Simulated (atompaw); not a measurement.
# Am: variants of one PAW (atompaw) potential

Base potential:

Am, PAW, made with atompaw 4.2.0.5 (PBE, scalar-relativistic). Core [Xe] 4f14 5d10, reference 5f6 6s2 6p6 6d1 7s2 7p0. Waves: 6s (bound): rc 2.20 bohr; 7s (bound): rc 2.15 bohr; 6p (bound): rc 2.55 bohr; 7p (bound, empty): rc 2.90 bohr; 6d (bound): rc 2.90 bohr; 6d channel at 0.25 Ry: rc 2.90 bohr; 5f (bound): rc 2.90 bohr; 5f channel at -0.1 Ry: rc 2.90 bohr. Local part: bessel scheme, radius 2.45 bohr. Core correction: smooth core density matched at 2.35 bohr. Augmentation charge: sinc compensation charge, radius 2.55 bohr; PAW radius 2.90 bohr; waves and projectors: custom rrkj vanderbiltortho.

All-electron outer shells of the reference configuration (PBE, scalar-relativistic, ld1.x):

| shell | level (eV) | outermost node (bohr) | outermost maximum (bohr) |
| --- | --- | --- | --- |
| 5p | -237.46 | 0.39 | 0.67 |
| 5d | -115.66 | 0.41 | 0.75 |
| 6s | -54.03 | 0.73 | 1.26 |
| 6p | -25.33 | 0.83 | 1.50 |
| 5f | -5.99 | 0.41 | 0.95 |
| 7s | -4.45 | 1.64 | 3.31 |
| 6d | -2.10 | 1.00 | 2.27 |
| 7p | -1.12 | 2.09 | 4.81 |

Cutoffs, loose and tight: the cutoffs (Ry, on a coarse ladder) from which the occupation-weighted sum of valence levels, in a spherical-Bessel basis at the reference potential, stays within 10 and 1 mRy of its value at 400 Ry. They see the waves, projectors and local potential, not the compensation charge or the core. A dash means not determined.

```csv
change,outcome,"cutoff, loose","cutoff, tight",bound ghosts
base,generated,18 Ry,25 Ry,none
"all radii scaled by about 0.76 (s 1.66, p 1.94, d 2.20, f 2.20 bohr); local potential bessel scheme, radius 1.86 bohr; augmentation sinc compensation charge, radius 1.94 bohr; PAW radius 2.20 bohr; waves and projectors: custom rrkj vanderbiltortho; core correction smooth core density matched at 1.78 bohr",generated,30 Ry,45 Ry,none
"all radii scaled by about 0.83 (s 1.82, p 2.12, d 2.40, f 2.40 bohr); local potential bessel scheme, radius 2.04 bohr; augmentation sinc compensation charge, radius 2.12 bohr; PAW radius 2.40 bohr; waves and projectors: custom rrkj vanderbiltortho; core correction smooth core density matched at 1.94 bohr",generated,25 Ry,40 Ry,none
"all radii scaled by about 0.94 (s 2.08, p 2.40, d 2.74, f 2.74 bohr); local potential bessel scheme, radius 2.32 bohr; augmentation sinc compensation charge, radius 2.40 bohr; PAW radius 2.74 bohr; waves and projectors: custom rrkj vanderbiltortho; core correction smooth core density matched at 2.22 bohr",generated,18 Ry,30 Ry,none
"all radii scaled by about 1.04 (s 2.28, p 2.66, d 3.02, f 3.02 bohr); local potential bessel scheme, radius 2.54 bohr; augmentation sinc compensation charge, radius 2.66 bohr; PAW radius 3.02 bohr; waves and projectors: custom rrkj vanderbiltortho; core correction smooth core density matched at 2.44 bohr",generated,18 Ry,25 Ry,none
```

**Question.** What comes out with this change to the base: all radii scaled by about 1.08 (s 2.38, p 2.76, d 3.14, f 3.14 bohr); local potential bessel scheme, radius 2.64 bohr; augmentation sinc compensation charge, radius 2.76 bohr; PAW radius 3.14 bohr; waves and projectors: custom rrkj vanderbiltortho; core correction smooth core density matched at 2.54 bohr?

**Answer.** outcome: generated; cutoff, loose: 15 Ry; cutoff, tight: 21 Ry; bound ghosts: none.

**Question.** What comes out with this change to the base: all radii scaled by about 1.17 (s 2.58, p 2.98, d 3.40, f 3.40 bohr); local potential bessel scheme, radius 2.88 bohr; augmentation sinc compensation charge, radius 2.98 bohr; PAW radius 3.40 bohr; waves and projectors: custom rrkj vanderbiltortho; core correction smooth core density matched at 2.76 bohr?

**Answer.** outcome: generated; cutoff, loose: 15 Ry; cutoff, tight: 18 Ry; bound ghosts: none.

**Question.** What comes out with this change to the base: all radii scaled by about 1.27 (s 2.80, p 3.24, d 3.70, f 3.70 bohr); local potential bessel scheme, radius 3.12 bohr; augmentation sinc compensation charge, radius 3.24 bohr; PAW radius 3.70 bohr; waves and projectors: custom rrkj vanderbiltortho; core correction smooth core density matched at 3.00 bohr?

**Answer.** outcome: generated; cutoff, loose: 10 Ry; cutoff, tight: 15 Ry; bound ghosts: none.

Reading the sweep of the scale of all radii (base = 1) (base included, trends over the rows without a ghost): The loose cutoff falls from 30 Ry at 0.76 to 10 Ry at 1.27. A larger radius leaves more room for a smooth pseudo-wave, so fewer plane waves are needed; a smaller one forces it to follow the all-electron wave where it bends sharply.

Cost: 8 timed runs behind this took 15 to 17 s of wall time each (median 15 s), on one thread (processor not recorded).
